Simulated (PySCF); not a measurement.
A spin–spin coupling run with PySCF 2.14 (density fitting, non-relativistic, gas phase) on B(CNMe)F3 (SMILES C[N+]#[C-]->B(F)(F)F):

```
$ OMP_NUM_THREADS=1 python probes_run.py task.json out

{"job": {"kind": "j", "xc": "B3LYP", "basis": "pcJ-1"}, "charge": 0, "multiplicity": 1}
B      0.032448    -0.065898    -2.209696
C      0.014650    -0.019229    -0.452933
N      0.003892     0.007230     0.702382
C     -0.006335     0.048553     2.110274
H     -1.037643    -0.059974     2.473113
H      0.402008     1.009731     2.450863
H      0.608232    -0.771808     2.505293
F      1.358543    -0.156387    -2.509515
F     -0.556283     1.110536    -2.563283
F     -0.694852    -1.179513    -2.502098
```

Hardware: 1 thread of an Arm Neoverse V2, shared host. The job also computes field gradients.

Q: How large is the calculation?

A: 54 electrons, 219 basis functions and 760 auxiliary functions.

Q: How long does it take, and how much memory does it need?

A: 40 s of wall time, with 14 SCF cycles; peak memory 0.91 GiB. Times on a shared host scatter by some tens of per cent.

Q: And these other runs on the same molecule and hardware: GIAO shielding at B3LYP/pcSseg-1; GIAO shielding at PBE0/pcSseg-1?

A: B3LYP/pcSseg-1: 134 functions, 9.3 s; PBE0/pcSseg-1: 134 functions, 13 s.
